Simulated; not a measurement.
The gradient vanishes at this geometry of N(SiH3)3.

```xyz
13

N     -0.0274     0.0000     0.0256
Si     1.7156     0.0000    -0.0231
H      2.3037     0.0000     1.3377
H      2.1813    -1.2107    -0.7396
H      2.1813     1.2107    -0.7396
Si    -0.8639     1.5268     0.0142
H     -1.0339     2.0574    -1.3611
H     -2.2019     1.3540     0.6229
H     -0.0775     2.5128     0.7935
Si    -0.8639    -1.5268     0.0142
H     -1.0339    -2.0574    -1.3611
H     -0.0775    -2.5128     0.7935
H     -2.2019    -1.3540     0.6229
```
Charge 0, spin multiplicity 1.

Is this stationary point a minimum or a saddle point for B3LYP (VWN5)-D3(BJ)/def2-TZVP, restricted? Give the evidence from the Hessian.

First-order saddle, 70i cm⁻¹. Vibrational wavenumbers (cm⁻¹): 70i, 77, 100, 166, 186, 204, 489, 652, 690, 695, 700, 708 (the lowest ones). The lowest imaginary mode moves mainly H8, H13, H11, H7, H4. Stepping along it and relaxing lowers the energy by 0.50 kcal/mol: the bonds are kept, in a shape that is trigonal planar (that point against this one: another conformation, H–Si–N–Si torsions 0/1/60° against 27/29/36°), and the point group is then C3h (minimum). The finite-difference Hessian keeps the D3 coordination weights fixed.
